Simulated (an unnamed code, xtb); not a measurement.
## CH6B2Si: 7 structures ranked

7 gas-phase structures of CH6B2Si, found in a search over its isomers (lower ones may exist). Each was relaxed with GFN2-xTB; where two conformers were screened, the lower at r2SCAN-D4/def2-SVP is listed:

A. a singlet given by its coordinates
B. `B1B[SiH2]C1`, a singlet
C. `CB1B[SiH2]1`, a singlet
D. a singlet given by its coordinates
E. `[SiH3]C1BB1`, a singlet
F. `BBC=[SiH2]`, a singlet
G. `BC=B[SiH3]`, a singlet

D (Å):

| atom | x (Å) | y (Å) | z (Å) |
| --- | --- | --- | --- |
| C | -2.2387 | 2.0022 | 1.9363 |
| B | -2.2157 | 1.4279 | 0.6640 |
| B | -1.8582 | 0.5764 | 2.2623 |
| Si | -1.5721 | -1.0483 | 1.1143 |
| H | -2.2762 | 1.2602 | -0.4734 |
| H | -2.3847 | 2.8544 | 2.5609 |
| H | -1.6859 | 0.2967 | 3.3910 |
| H | -0.4320 | -1.0190 | 0.1798 |
| H | -1.2510 | -2.1875 | 1.9970 |
| H | -2.7116 | -1.5527 | 0.3269 |

Close contacts (Å): C1–B2 1.40, C1–B3 1.51, B2–B3 1.85, B3–Si4 2.01, C1–H6 1.07, B2–H5 1.15, B3–H7 1.18, Si4–H8 1.47, Si4–H9 1.48, Si4–H10 1.47.

A (Å):

```yaml
atoms:
  - { symbol: C, position_ang: [0.4068, 2.1136, 0.6158] }
  - { symbol: B, position_ang: [-0.0727, 3.3697, 1.3536] }
  - { symbol: B, position_ang: [1.2443, 1.0351, 1.3139] }
  - { symbol: Si, position_ang: [-0.0257, 1.8986, -1.1170] }
  - { symbol: H, position_ang: [-0.7193, 4.1949, 0.8138] }
  - { symbol: H, position_ang: [0.1993, 3.5294, 2.4828] }
  - { symbol: H, position_ang: [1.6066, 0.0685, 0.7440] }
  - { symbol: H, position_ang: [1.5415, 1.1579, 2.4411] }
  - { symbol: H, position_ang: [-0.8104, 2.8232, -1.9405] }
  - { symbol: H, position_ang: [0.3428, 0.7661, -1.9720] }
```

Close contacts (Å): C1–B2 1.53, C1–B3 1.53, C1–Si4 1.80, B2–H5 1.18, B2–H6 1.17, B3–H7 1.18, B3–H8 1.17, Si4–H9 1.47, Si4–H10 1.47.

Which do you expect lowest at r2SCAN-D4/def2-SVP, and how would the others follow?

Calculated order at r2SCAN-D4/def2-SVP: D (0.0), G (6.3), C (12.7), A (14.1), B (14.7), E (22.9), F (26.1) kcal/mol. Less than 1 kcal/mol parts A and B, so the order within that pair means little.

Energies above the lowest of each column, in kcal/mol:

```
structure  GFN2-xTB  HF/STO-3G  r2SCAN-D4/def2-SVP
        D      12.6       10.4                 0.0
        G       9.7        0.0                 6.3
        C      22.9       43.5                12.7
        A       0.0        9.3                14.1
        B      18.8       11.9                14.7
        E      20.4       14.6                22.9
        F      17.3       29.1                26.1
```

r2SCAN-D4/def2-SVP puts D lowest; GFN2-xTB picks A, HF/STO-3G picks G. Some further structures that were screened fall inside this span and aren't listed. Flexible structures stand in one conformer each, not always the lowest. No reliable frequencies are at hand for these structures.

Over these structures GFN2-xTB departs from r2SCAN-D4/def2-SVP by 7.9 kcal/mol on average once a common shift is removed. The r2SCAN-D4/def2-SVP energy: about 6 s on a shared host (unnamed code).

Hardware used for the timed runs behind this: one thread of AMD EPYC (Zen 3). The machines were shared with other jobs. The unnamed code was a development build.
